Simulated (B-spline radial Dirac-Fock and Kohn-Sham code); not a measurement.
## Th⁶⁺: non-radiative channels of the 2p1/2 vacancy

System: thorium as Th⁶⁺ in the configuration [Xe] 4f14 5d10 6s2 6p4.

These are calculated numbers from a radial atomic solver; the model is one-electron (LDA, Dirac) transition rates at Dirac-Fock energies. Kinetic energies are configuration averages from the vacuum level; the two-hole energies are estimated from single-hole states.

```
transition  kinetic energy (eV)  width (meV)  share (%)
   L2-L3N2               2079.7          241        6.1
   L2-L3N4               2543.4          275        7.0
   L2-L3N5               2583.8         68.7        1.7
   L2-M1M2               9504.6          134        3.4
   L2-M2M2               9837.1          131        3.3
   L2-M2M3              10636.1          335        8.5
   L2-M2M4              11197.0          155        3.9
   L2-M2M5              11346.1          231        5.9
   L2-M3M4              11977.7          187        4.8
   L2-M4M4              12527.9          137        3.5
   L2-M4M5              12686.4          560       14.3
   L2-M2N2              13551.6         55.9        1.4
   L2-M2N3              13756.9         83.6        2.1
   L2-M3N2              14333.5         56.5        1.4
   L2-M4N5              15393.8          123        3.1
   L2-M5N4              15513.7         90.1        2.3
```

The listed channels hold 73 % of the non-radiative rate. Summed by principal shells, of 3.93 eV in all: LMM 49.7 %, LMN 21.3 %, LLN 17.7 %, LMO 4.1 %, LLO 3.4 %, LNN 2.2 %.
